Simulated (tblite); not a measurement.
Compound: C4H14OSi2.
Structure used (GFN2-xTB), in Å, numbered top down from 1:
```xyz
21
C4H14OSi2 angstrom
C      2.5250    1.5362   -0.1321
O      1.4298    0.7326   -0.4747
C      1.4760   -0.5603    0.0804
C      0.1390   -1.2265   -0.2065
C     -1.0000   -0.5522    0.5527
Si    -2.6528   -1.3881    0.1226
Si    -1.0288    1.3421    0.2957
H      2.3724    2.4975   -0.6179
H      3.4638    1.0916   -0.4845
H      2.5897    1.6829    0.9536
H      1.6462   -0.5001    1.1672
H      2.3070   -1.1294   -0.3659
H      0.2089   -2.2850    0.0598
H     -0.0410   -1.1613   -1.2815
H     -0.8253   -0.7186    1.6222
H     -3.7211   -0.8854    0.9859
H     -2.5254   -2.8368    0.3348
H     -2.9897   -1.1554   -1.2830
H     -2.3638    1.7747    0.7531
H     -0.9187    1.7100   -1.1098
H     -0.1000    2.0483    1.1820
```

Computed values, GFN2-xTB/tblite, gas phase, harmonic and unscaled. Against measured fundamentals such values can be off by several per cent, at times by over 20. Modes of hydrogen on silicon can be 10 to 20 % off. One conformer, not necessarily the lowest.

Harmonic wavenumbers (cm⁻¹): 44.9, 94.3, 118.3, 135.0, 187.1, 192.6, 230.3, 255.2, 294.6, 320.0, 337.8, 500.9, 510.8, 530.8, 536.5, 579.1, 666.9, 752.3, 776.9, 795.6, 798.5, 825.2, 835.3, 891.5, 899.2, 946.6, 1007.2, 1062.8, 1103.7, 1119.3, 1129.0, 1135.2, 1153.3, 1203.0, 1244.2, 1285.2, 1339.1, 1352.7, 1405.6, 1469.3, 1478.9, 1486.3, 1494.4, 2150.6, 2208.4, 2233.2, 2254.8, 2267.9, 2309.4, 2838.1, 2870.5, 2898.3, 2903.3, 2922.0, 2946.9, 2979.4, 3033.8.

A = 3184, B = 972.4, C = 789.8 MHz; mass 134.058 u (most abundant isotopes); point group C1, symmetry number 1.

**Question.** What is the zero-point energy?

**Answer.** Half the sum of the wavenumbers: 35671 cm⁻¹ = 426.72 kJ/mol.

**Question.** Give the ideal-gas entropy at 200 K and 1 bar in the rigid-rotor, harmonic-oscillator model (classical rotation).

**Answer.** Translation 161.65, rotation 117.46, vibration 85.99: S = 365.1 J/(mol K).

**Question.** And Cp and H(200 K) − H(0)?

**Answer.** Cp = 132.98 J/(mol K), of which vibrations give 99.72 (their classical limit is 57 R = 473.9); H(200 K) − H(0) = 16.41 kJ/mol without the zero-point energy, 9.75 from vibrations.

**Question.** How do the functions run with temperature in this model?

**Answer.** 
| T (K) | S (J/(mol K)) | Cp (J/(mol K)) | H − H(0) (kJ/mol) | G − H(0) (kJ/mol) | ln q(vib) |
| --- | --- | --- | --- | --- | --- |
| 100 | 291.7 | 83.9 | 5.53 | -23.63 | 1.63 |
| 300 | 428.3 | 182.1 | 32.16 | -96.33 | 7.43 |
| 500 | 542.2 | 266.7 | 77.48 | -193.63 | 13.34 |
| 800 | 687.2 | 349.8 | 171.02 | -378.77 | 21.83 |
| 1000 | 769.4 | 386.1 | 244.81 | -524.61 | 27.09 |

q(vib) and H(0) count from the zero-point level.

**Question.** Which modes carry the vibrational entropy at 200 K?

**Answer.** 44.9 cm⁻¹: 17.75; 94.3 cm⁻¹: 11.70; 118.3 cm⁻¹: 9.90; 135.0 cm⁻¹: 8.88; 187.1 cm⁻¹: 6.44; 192.6 cm⁻¹: 6.24 J/(mol K); the other 51 give 25.08 together.

Hindered rotation and anharmonicity are outside this model. Other conformers, if any are populated, would add a mixing term that is left out. The structure is chiral; the term R ln 2 for an equal mix with its mirror image is left out.

Timing: the GFN2-xTB harmonic vibrations run behind this (21 atoms in its input) took 1.2 s (wall time) on one thread of Intel Xeon at 2.7 GHz, with a peak memory of 0.18 GiB. The host was shared with other jobs.
